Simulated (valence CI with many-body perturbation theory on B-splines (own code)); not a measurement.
Mt LXXIX: electric-dipole lines

Calculated by configuration interaction combined with many-body perturbation theory (CI+MBPT): three valence electrons over a frozen Dirac-Fock core [Ar] 3d10, a basis of 11 s, 11 p, 10 d, 8 f, 5 g, 2 h functions for each j, with the one-electron correlation potential Σ1, the two-electron term Σ2, the three-electron term Σ3, Breit, model QED; selected CI, second order for the rest, scaled by the run's own slope (own B-spline code, finite nucleus).

The last digits are not significant, and no measured levels were compared; by estimate large intervals hold to a few tenths of a per cent, small ones and those within an open d or f shell to about a per cent.

Lines 101 to 150 of 545 in falling wavelength, among levels below 24663 × 10³ cm⁻¹, chosen from the strongest by gf and those to the six lowest levels. Wavelengths and rates use the calculated energies. Electric multipoles are in the length gauge with retardation, E1 and E2 with the static RPA response of the core. Weak lines are less certain than strong ones. Lines between different terms over intervals too small for the method are left out, as are lines whose strength nearly cancels. Where a level lies close to another of its J and parity, the split of strength between their lines is uncertain. The highest levels of a list are the least certain.

Levels are named by their leading jj configuration (3d3/2^4 stands for four electrons in 3d with j = 3/2), which in mixed levels can hold well under half, so a name can repeat and another be missing. Letters in brackets count levels of one name in rising energy.

| λ vac (nm) | Upper | Lower | A (s⁻¹) | S (a.u.) with core polarisation | S without |
| --- | --- | --- | --- | --- | --- |
| 3.578 | (4s 4d3/2 4f7/2) J=5/2 [b] | (4s 4d3/2 4d5/2) J=5/2 [b] | 1.94e+11 | 2.63e-02 | 2.73e-02 |
| 3.578 | (4s 4p1/2 4f7/2) J=9/2 | (4s 4p1/2 4d5/2) J=7/2 | 5.31e+11 | 1.20e-01 | 1.24e-01 |
| 3.573 | (4p1/2 4p3/2 4f7/2) J=7/2 [b] | (4p1/2 4p3/2 4d5/2) J=5/2 [a] | 4.00e+11 | 7.20e-02 | 7.45e-02 |
| 3.572 | (4s 4d3/2 4f7/2) J=7/2 [b] | (4s 4d3/2 4d5/2) J=7/2 [b] | 1.24e+11 | 2.23e-02 | 2.32e-02 |
| 3.572 | (4p1/2 4p3/2 4f7/2) J=5/2 [a] | (4p1/2 4p3/2 4d5/2) J=3/2 [a] | 5.51e+11 | 7.43e-02 | 7.70e-02 |
| 3.562 | (4s 4d3/2 4f7/2) J=5/2 [a] | (4s 4d3/2 4d5/2) J=3/2 [a] | 3.88e+11 | 5.19e-02 | 5.38e-02 |
| 3.546 | (4s 4d3/2 4f7/2) J=7/2 [a] | (4s 4d3/2 4d5/2) J=5/2 [a] | 3.79e+11 | 6.67e-02 | 6.91e-02 |
| 3.542 | (4s 4d3/2 4f7/2) J=9/2 [b] | (4s 4d3/2 4d5/2) J=7/2 [b] | 4.49e+11 | 9.85e-02 | 1.02e-01 |
| 3.537 | (4s 4p3/2 4f7/2) J=9/2 [b] | (4s 4p3/2 4d5/2) J=7/2 [b] | 5.73e+11 | 1.25e-01 | 1.30e-01 |
| 3.521 | (4s 4p3/2 4f7/2) J=3/2 | (4s 4p3/2 4d5/2) J=3/2 [a] | 3.09e+11 | 2.66e-02 | 2.76e-02 |
| 3.511 | (4s 4p3/2 4f7/2) J=5/2 [a] | (4s 4p3/2 4d5/2) J=5/2 [a] | 2.43e+11 | 3.11e-02 | 3.23e-02 |
| 3.506 | (4s 4d3/2 4f7/2) J=9/2 [a] | (4s 4d3/2 4d5/2) J=7/2 [a] | 3.66e+11 | 7.79e-02 | 8.07e-02 |
| 3.492 | (4p1/2 4p3/2 4f7/2) J=11/2 | (4p1/2 4p3/2 4d5/2) J=9/2 | 6.16e+11 | 1.55e-01 | 1.61e-01 |
| 3.483 | (4p1/2 4p3/2 4f7/2) J=9/2 [a] | (4p1/2 4p3/2 4d5/2) J=7/2 [a] | 7.58e+11 | 1.58e-01 | 1.64e-01 |
| 3.473 | (4p1/2 4p3/2 4f7/2) J=9/2 [b] | (4p1/2 4p3/2 4d5/2) J=9/2 | 1.52e+11 | 3.13e-02 | 3.25e-02 |
| 3.458 | (4s 4p3/2 4f7/2) J=11/2 | (4s 4p3/2 4d5/2) J=9/2 | 7.47e+11 | 1.83e-01 | 1.89e-01 |
| 3.458 | (4s 4d3/2 4f7/2) J=11/2 | (4s 4p3/2 4f5/2) J=9/2 | 3.71e+11 | 9.08e-02 | 9.41e-02 |
| 3.447 | (4p1/2 4p3/2 4f7/2) J=7/2 [a] | (4p1/2 4p3/2 4d5/2) J=7/2 [a] | 1.48e+11 | 2.39e-02 | 2.48e-02 |
| 3.442 | (4p1/2 4p3/2 4f7/2) J=5/2 [b] | (4p1/2 4p3/2 4d5/2) J=5/2 [a] | 2.07e+11 | 2.50e-02 | 2.59e-02 |
| 3.408 | (4s 4p3/2 4f7/2) J=9/2 [b] | (4s 4p3/2 4d5/2) J=7/2 [a] | 2.30e+11 | 4.50e-02 | 4.67e-02 |
| 3.399 | (4s 4p3/2 4f7/2) J=9/2 [a] | (4s 4p3/2 4d5/2) J=9/2 | 2.12e+11 | 4.11e-02 | 4.27e-02 |
| 3.085 | (4s 4d5/2 4f5/2) J=11/2 | (4s 4p3/2 4f7/2) J=9/2 [a] | 1.59e+11 | 2.76e-02 | 2.87e-02 |
| 3.013 | (4s 4p1/2 4d5/2) J=5/2 [a] | (4s 4p1/2 4p3/2) J=3/2 [b] | 2.07e+10 | 1.68e-03 | 1.74e-03 |
| 2.991 | (4s 4d5/2 4f5/2) J=9/2 [b] | (4s 4p3/2 4f7/2) J=7/2 [a] | 4.06e+11 | 5.37e-02 | 5.58e-02 |
| 2.982 | (4s 4d3/2 4d5/2) J=7/2 [b] | (4s 4p3/2 4d3/2) J=5/2 [b] | 2.00e+11 | 2.10e-02 | 2.18e-02 |
| 2.976 | (4s 4p3/2 4d5/2) J=3/2 [a] | (4s 4p3/2^2) J=3/2 | 7.53e+11 | 3.92e-02 | 4.07e-02 |
| 2.971 | (4s 4d5/2^2) J=5/2 | (4s 4p3/2 4d5/2) J=3/2 [b] | 7.25e+11 | 5.63e-02 | 5.85e-02 |
| 2.966 | (4s 4d5/2 4f7/2) J=7/2 | (4s 4p3/2 4f7/2) J=7/2 [b] | 6.30e+11 | 6.49e-02 | 6.74e-02 |
| 2.961 | (4s 4d5/2 4f7/2) J=11/2 | (4s 4p3/2 4f7/2) J=9/2 [b] | 1.21e+12 | 1.87e-01 | 1.94e-01 |
| 2.942 | (4p1/2 4d3/2 4d5/2) J=7/2 | (4p1/2 4p3/2 4d3/2) J=7/2 | 3.90e+11 | 3.93e-02 | 4.08e-02 |
| 2.940 | (4p1/2 4d5/2^2) J=3/2 | (4p1/2 4p3/2 4d5/2) J=1/2 | 5.76e+11 | 2.89e-02 | 3.00e-02 |
| 2.930 | (4s 4d5/2^2) J=9/2 | (4s 4p3/2 4d5/2) J=7/2 [b] | 1.13e+12 | 1.40e-01 | 1.46e-01 |
| 2.928 | (4p1/2 4d3/2 4d5/2) J=9/2 | (4p1/2 4p3/2 4d3/2) J=7/2 | 2.42e+11 | 2.99e-02 | 3.11e-02 |
| 2.927 | (4p1/2 4d3/2 4f5/2) J=3/2 | (4p1/2 4d3/2^2) J=3/2 | 4.41e+11 | 2.18e-02 | 2.27e-02 |
| 2.926 | (4s 4d3/2 4d5/2) J=5/2 [b] | (4s 4p3/2 4d3/2) J=5/2 [b] | 6.01e+11 | 4.46e-02 | 4.63e-02 |
| 2.924 | (4s 4d5/2^2) J=3/2 | (4s 4p3/2 4d5/2) J=5/2 [b] | 5.29e+11 | 2.61e-02 | 2.72e-02 |
| 2.924 | (4s 4d5/2 4f5/2) J=9/2 [b] | (4s 4p3/2 4f5/2) J=7/2 [b] | 2.53e+12 | 3.12e-01 | 3.24e-01 |
| 2.923 | (4s 4d5/2^2) J=7/2 | (4s 4p3/2 4d5/2) J=5/2 [b] | 3.10e+12 | 3.06e-01 | 3.18e-01 |
| 2.920 | (4p1/2 4d5/2^2) J=5/2 | (4p1/2 4p3/2 4d5/2) J=3/2 [b] | 1.01e+12 | 7.43e-02 | 7.71e-02 |
| 2.920 | (4s 4d5/2 4f5/2) J=5/2 [b] | (4s 4p3/2 4f5/2) J=3/2 [b] | 8.16e+11 | 6.01e-02 | 6.25e-02 |
| 2.918 | (4s 4d3/2 4d5/2) J=7/2 [a] | (4s 4p3/2 4d3/2) J=7/2 | 3.32e+11 | 3.26e-02 | 3.39e-02 |
| 2.917 | (4p1/2 4p3/2 4f5/2) J=5/2 [a] | (4p1/2 4p3/2 4d3/2) J=5/2 [b] | 3.88e+11 | 2.85e-02 | 2.96e-02 |
| 2.913 | (4s 4d3/2 4f7/2) J=3/2 | (4p1/2 4p3/2 4d5/2) J=1/2 | 3.78e+11 | 1.85e-02 | 1.92e-02 |
| 2.906 | (4p1/2 4d5/2^2) J=7/2 | (4p1/2 4p3/2 4d5/2) J=5/2 [b] | 2.90e+12 | 2.81e-01 | 2.92e-01 |
| 2.905 | (4s 4d5/2 4f5/2) J=7/2 [b] | (4s 4p3/2 4f5/2) J=5/2 [b] | 1.68e+12 | 1.62e-01 | 1.69e-01 |
| 2.904 | (4p1/2 4d5/2^2) J=9/2 | (4p1/2 4p3/2 4d5/2) J=7/2 [b] | 2.70e+12 | 3.26e-01 | 3.39e-01 |
| 2.894 | (4s 4d5/2 4f5/2) J=3/2 [b] | (4s 4p3/2 4f5/2) J=3/2 [b] | 6.06e+11 | 2.90e-02 | 3.01e-02 |
| 2.889 | (4s 4d5/2^2) J=3/2 | (4s 4p3/2 4d5/2) J=3/2 [b] | 9.40e+11 | 4.48e-02 | 4.65e-02 |
| 2.884 | (4s 4d5/2 4f5/2) J=11/2 | (4s 4d3/2 4d5/2) J=9/2 | 2.85e+12 | 4.05e-01 | 4.21e-01 |
| 2.883 | (4s 4d3/2 4d5/2) J=5/2 [b] | (4s 4p3/2 4d3/2) J=3/2 [b] | 2.57e+11 | 1.82e-02 | 1.89e-02 |

Time and hardware: the calculation behind this took 2.1 min on one thread of Intel Xeon Platinum 8259CL (Skylake/Cascade Lake). The host was shared, so the time is rough.
